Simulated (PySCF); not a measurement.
Stepwise substitution at one centre (Sn Cl-OCH3). Isolated molecules, 0 K electronic values unless said otherwise. One relaxed conformer stands for each flexible species; it need not be the lowest. Strings in code marks are SMILES. In the def2 sets, heavy atoms carry core potentials. All members: neutral, multiplicity 1. Level: TPSSh-D3(BJ)/def2-TZVP // PBE0-D3(BJ)/def2-SVP (PySCF), beside PBE-D3(BJ)/def2-TZVP // PBE0-D3(BJ)/def2-SVP (PySCF) at the same geometries.  Orbital energies are measured against the vacuum level.

| species | HOMO, PBE (eV) | HOMO, TPSSh-D3(BJ) (eV) |
|---|---|---|
| `[Cl][Sn]([Cl])([Cl])[Cl]` | -8.30 | -9.01 |
| `C[O][Sn]([Cl])([Cl])[Cl]` | -7.10 | -7.87 |
| `C[O][Sn]([Cl])([Cl])[O]C` (C–O–Sn–Cl torsion 65°, Cl–Sn–O–C torsion -168°) | -6.85 | -7.62 |
| `C[O][Sn]([Cl])([O]C)[O]C` | -6.63 | -7.39 |
| `C[O][Sn]([O]C)([O]C)[O]C` | -6.34 | withheld |

Q: Fit y = a + b·x, y being the HOMO at the first level, to the 4 complete rows by least squares, with x = the PBE value in eV. Give a, b and the rms residual, and predict the withheld value.

A: Means of the 4 rows: x̄ = -7.22, ȳ = -7.9725 eV. Σ(x − x̄)² = 1.6658 and Σ(x − x̄)(y − ȳ) = 1.6069, so b = 0.965 and a = ȳ − b·x̄ = -1.005 eV. The rms residual is 0.010 eV. At x = -6.34 the line gives -7.12 eV, outside the range of the fitted rows. The run for `C[O][Sn]([O]C)([O]C)[O]C` gave -7.09 eV, so the line is off by 0.03 eV, more than twice the rms residual.

Codes: PySCF.
